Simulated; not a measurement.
A set of 12 reactions (substitution), with CCSD(T)/CBS values in kJ/mol:

```csv
reaction,ΔE
`CC(O)(F)CO` + H–F → `CC(O)(F)F` + CH₃OH,16.0
`C[O][Sc]([NH2])[OH]` + `C[O][Ge]([OH])([O]C)[O]C` → `C[O][Ge]([O]C)([O]C)[O]C` + `[NH2][Sc]([OH])[OH]`,4.7
`ClC[CH2][InH2]` + H–F → `F[CH2][InH2]` + `CCl`,100.4
`C#CCCCCC` + HCl → `CCCCCCl` + `C#C`,36.7
`N/C(F)=C/[SiH3]` + `C=N` → `C=N/C(F)=C/[SiH3]` + NH₃,-12.7
`COCCF` + CH₃NH₂ → `CNCOC` + `CF`,8.6
`O[SiH](O)C[SiH2]Cl` + `[SiH3]S` → `[SiH3]SC[SiH2]Cl` + `O[SiH2]O`,86.7
`FC(F)CCC(F)F` + H–F → `FCC(F)F` + `CC(F)F`,59.5
`COCOC(C)=O` + `[OH][GeH2][OH]` → `C[O][GeH2][OH]` + `COCOC=O`,90.5
`CCCC#CCCCC` + HBr → `CCCCBr` + `C#CCCC`,26.2
`OC(F)(F)N[SiH3]` + HCl → `OC(F)(F)Cl` + `N[SiH3]`,53.5
`C#CCCCCC` + `C=C=N` → `C#CN=C=C` + `CCCCC`,51.5
```

Computed with an electronic-structure code on PBE0-D4/def2-TZVP structures; ΔE is electronic, products minus reactants. CCSD(T)/CBS is the MP2 limit (def2-TZVPP, def2-QZVPP) plus CCSD(T) − MP2 in def2-TZVPP, frozen cores. This one scheme is used for every species. Double bonds are as drawn, so ΔE can hold a change between cis and trans. Functionals use def2-TZVPP. def2 core potentials past Kr. For Br, Ge, In, Sc outer-core shells are correlated without core-valence functions, which leaves a few kJ/mol of doubt a bond. Scalar relativity is left out up to krypton. One conformer a species, not always the lowest. Close contacts that the SMILES don't draw, and that count in the energies: In···Cl 2.94 Å in `ClC[CH2][InH2]`.

Q: Give the mean, mean absolute and largest difference (level minus CCSD(T)/CBS, kJ/mol) for: PBE-D4, PBE0-D4, ωB97X-V, ωB97M-V, PBE, r2SCAN, PBE0, MP2/def2-TZVPP, SCS-MP2/def2-TZVPP, CCSD(T)/def2-TZVPP, HF/def2-QZVPP, HF/CBS(def2), MP2/CBS(def2), CCSD/CBS(def2). (Estimate.)

A: Computed: 
```tsv
level	mean	mean absolute	largest
PBE-D4	-5.9	8.3	-21.1
PBE0-D4	-2.7	6.6	-16.2
ωB97X-V	-3.9	6.6	-24.7
ωB97M-V	-2.4	5.4	-18.6
PBE	-8.4	10.5	-29.1
r2SCAN	-5.5	8.3	-20.8
PBE0	-4.9	8.7	-23.3
MP2/def2-TZVPP	2.1	2.9	6.6
SCS-MP2/def2-TZVPP	-1.9	3.4	-8.7
CCSD(T)/def2-TZVPP	-0.8	3.0	-8.8
HF/def2-QZVPP	-9.1	13.8	-44.7
HF/CBS(def2)	-9.1	13.7	-44.7
MP2/CBS(def2)	2.9	4.0	15.0
CCSD/CBS(def2)	-0.2	1.9	-5.3
```

The largest T1 diagnostic in the set is 0.016, for `[NH2][Sc]([OH])[OH]` (customary mark 0.02).

CCSD(T)/CBS is a level of theory with its own doubt, and the functionals carry their triple-zeta basis error, so these figures describe this set and don't rank the functionals.

Wall times of runs on species here (2 to 25 atoms): PBE-D4/def2-TZVPP single point (44 runs), 0.2 to 14 s each on 2 to 5 threads, plus one NVIDIA H100 GPU for 12 of the runs; B97M-V/def2-TZVPP single point (37 runs), 0.45 to 20 s each on 2 to 5 threads, plus one NVIDIA H100 GPU for 9 of the runs; CCSD(T)/def2-QZVPP single point (11 runs), 0.75 to 87 s each on 2 to 4 threads; PBE0-D4/def2-TZVP vibrational analysis (31 runs), 1.2 s to 3.6 min each on 2 to 4 threads, plus one NVIDIA H100 GPU for 3 of the runs. They ran on various AMD EPYC, Arm Neoverse and Intel Xeon processors (where recorded). Some hosts and some GPUs were shared, and the program was a development build.
